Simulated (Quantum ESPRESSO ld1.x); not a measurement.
Th, 90 electrons, occupied as [Rn] 5f0.5 6d1.5 7s2 (fractional occupations, a model configuration). All-electron calculation, Dirac Kohn-Sham, revPBE, spin-unpolarised, spherical densities, point nucleus; open shells are shared between the two j in proportion to 2j + 1. Program: ld1.x of Quantum ESPRESSO 7.5.

X-ray form factor f0, the Fourier transform of the density (f0(0) = 90):

sin(theta)/lambda (1/angstrom)  f0 (electrons)
0.05                                    88.141
0.1                                     83.989
0.15                                    79.432
0.2                                     75.062
0.25                                    70.921
0.3                                     67.036
0.4                                     60.143
0.5                                     54.276
0.6                                     49.169
0.8                                     40.785
1                                       34.415
1.25                                    28.279
1.5                                     23.463
2                                       17.168

The calculation behind this needed 0.96 s of wall time on one thread (processor not recorded).
